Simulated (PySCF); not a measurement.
## Excitation energy of Rn by level of theory

Rn [Rn] (1S) → Rn [Xe] 4f14 5d10 6s2 6p5 7s1 (3P), as a difference of total energies. Calculation: PySCF 2.14, in aug-cc-pVTZ-PP with one added diffuse shell each of d, f type with ECP60MDF (6s5p5d3f, 67 functions); scalar relativity through the core potential. Correlated levels: valence: 5s2 5p6 5d10 frozen. The calculations carry no spin-orbit coupling.

```
           method  excitation energy (eV)
              UHF                   7.469
    MP2 (valence)                   7.808
SCS-MP2 (valence)                   7.859
   CCSD (valence)                   7.732
CCSD(T) (valence)                   7.732
```

**Question.** How much does correlation contribute at CCSD(T) (valence)?

**Answer.** 7.732 − (7.469) = 0.263 eV, measured against UHF.

The promoted electron is Rydberg-like, and one or two diffuse shells describe it only roughly, which tends to raise the upper state.
